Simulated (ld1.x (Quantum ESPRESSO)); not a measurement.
# Logarithmic derivatives: Ir, ultrasoft

ld1.x (Quantum ESPRESSO) 7.5 input, shortened:

```
&input
   title='Ir', zed=77., rel=2, dft='PBE', iswitch=3,
   config='[Xe] 4f14 5d7 6s1.5 6p0', rel_dist='average'
 /
 &inputp
   pseudotype=3, tm=.true., lloc=-1, rcloc=1.75,
   nlcc=.true., rcore=1.35
 /
6
5S  1  0   2.00   0.00  1.25  1.60  0.0
6S  2  0   1.50   0.00  1.25  1.60  0.0
5P  2  1   6.00   0.00  1.50  1.65  0.0
6P  3  1   0.00   0.00  1.50  1.65  0.0
5D  3  2   7.00   0.00  1.90  2.55  0.0
5D  3  2   0.00   2.75  1.90  2.55  0.0
 &test
   configts(1)='5s2 5p6 5d7 6s1.5 6p0'
 /
```

Open shells are filled in proportion to 2j + 1 (rel_dist='average').

The phase is arctan(r·u′/u) with u = r·R(r), unwrapped; energies in Ry, scanned from -9 to 5 Ry. A pole is an energy at which the radial function vanishes at the test radius. The pseudo phase is shifted by a multiple of π to meet the all-electron one at the reference energy, and phase errors are pseudo minus all-electron; the curves can meet again beyond the range given. Levels narrower than the energy grid can be missing from the lists of poles. n/a: not evaluated, since a narrow level or a reset projector energy made the automatic matching unsafe.

| channel | radius (bohr) | reference energy (Ry) | poles, all-electron | poles, pseudo | unbroken range about the reference energy with phases within 0.05 rad | phase error 1 Ry above the reference energy (rad) |
| --- | --- | --- | --- | --- | --- | --- |
| s | 2.75 | -0.72 | -7.45, 0.97 | -4.45, 1.82 | n/a | n/a |
| p1/2 | 2.75 | -0.34 | -5.01, 2.12 | 0.03, 4.10 | not even at the reference energy | -2.352 |
| p3/2 | 2.75 | -0.28 | -4.00, 2.70 | -4.11, -3.69, 3.56 | not even at the reference energy | +0.528 |
| d3/2 | 2.75 | -0.87 | -0.58 | -0.65 | not even at the reference energy | +0.041 |
| d5/2 | 2.75 | -0.78 | -0.45 | -0.51, 4.65 | not even at the reference energy | +0.039 |

A Bessel basis up to 400 Ry misses an occupied level by 1.81 Ry, so cutoffs and ghosts were not judged. Its overlap operator is not positive definite in a basis up to 400 Ry (lowest eigenvalue p1/2 -7.02), so the file is unfit for use: the generalised eigenproblem breaks down once the basis is large enough, and its test numbers describe a broken file. The potential misses its own reference levels by up to 1.7 eV, so it is not fit for use.

Phases in the p3/2 channel:

```csv
E (Ry),all-electron,pseudo
-9.00,1.443,4.584
-8.76,1.441,4.582
-8.52,1.439,4.580
-8.28,1.436,4.577
-8.04,1.434,4.575
-7.80,1.432,4.572
-7.56,1.429,4.570
-7.32,1.426,4.567
-7.08,1.423,4.564
-6.84,1.420,4.561
-6.60,1.417,4.557
-6.36,1.413,4.553
-6.12,1.409,4.549
-5.88,1.405,4.544
-5.64,1.400,4.538
-5.40,1.394,4.532
-5.16,1.387,4.524
-4.92,1.379,4.513
-4.68,1.368,4.497
-4.44,1.348,4.463
-4.20,1.271,4.007
-3.96,-1.654,1.396
-3.72,-1.740,-1.387
-3.48,-1.764,-1.720
-3.24,-1.780,-1.752
-3.00,-1.794,-1.771
-2.76,-1.809,-1.787
-2.52,-1.825,-1.802
-2.28,-1.843,-1.819
-2.04,-1.865,-1.837
-1.80,-1.891,-1.859
-1.56,-1.923,-1.884
-1.32,-1.965,-1.914
-1.08,-2.021,-1.953
-0.84,-2.100,-2.003
-0.60,-2.220,-2.072
-0.36,-2.415,-2.170
-0.12,-2.753,-2.322
0.12,-3.271,-2.569
0.36,-3.785,-2.967
0.60,-4.117,-3.473
0.84,-4.310,-3.891
1.08,-4.429,-4.154
1.32,-4.509,-4.315
1.56,-4.566,-4.420
1.80,-4.609,-4.492
2.04,-4.643,-4.545
2.28,-4.672,-4.586
2.52,-4.696,-4.619
2.76,-4.718,-4.646
3.00,-4.738,-4.669
3.24,-4.757,-4.689
3.48,-4.775,-4.707
3.72,-4.793,-4.724
3.96,-4.812,-4.739
4.20,-4.832,-4.754
4.44,-4.854,-4.769
4.68,-4.880,-4.784
4.92,-4.910,-4.799
```

The calculation behind this needed 2.5 s on one thread (processor not recorded).
